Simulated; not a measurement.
Question: These are the eigenvalues of the occupied orbitals of an atom or ion with whole-number occupations (eV). All-electron calculation, Dirac Kohn-Sham, PBE, spin-unpolarised, spherical densities, finite nucleus; Fermi nuclear charge, rms radius of each element as measured or else 0.836 A^(1/3) + 0.57 fm. Program: a radial shooting solver on a logarithmic mesh with Libxc functionals.

1s1/2: -110824.0
2s1/2: -21460.57
2p1/2: -20741.57
2p3/2: -17306.22
3s1/2: -6212.866
3p1/2: -5883.150
3p3/2: -5092.060
3d3/2: -4560.807
3d5/2: -4398.049
4s1/2: -2338.064
4p1/2: -2189.273
4p3/2: -1971.770
4d3/2: -1732.352
4d5/2: -1690.405
4f5/2: -1381.642
4f7/2: -1370.058

Which element is it, and in what charge state? The configuration may be excited. Open shells, if any, fill j = l - 1/2 first.

Answer: Z = 90, thorium, charge +34: Th34+ in [Kr] 4d10 4f10. The list shows which subshells hold electrons but not how many an open one holds; the 1s level, -4072.7 hartree, gives Z - s = 90.3 by -(Z - s)^2/2, which with screening and relativity narrows Z to a few neighbours, and the depths of the outer levels then fix element, charge and occupations together.

The calculation behind this took 0.11 s of wall time on one thread (processor not recorded).
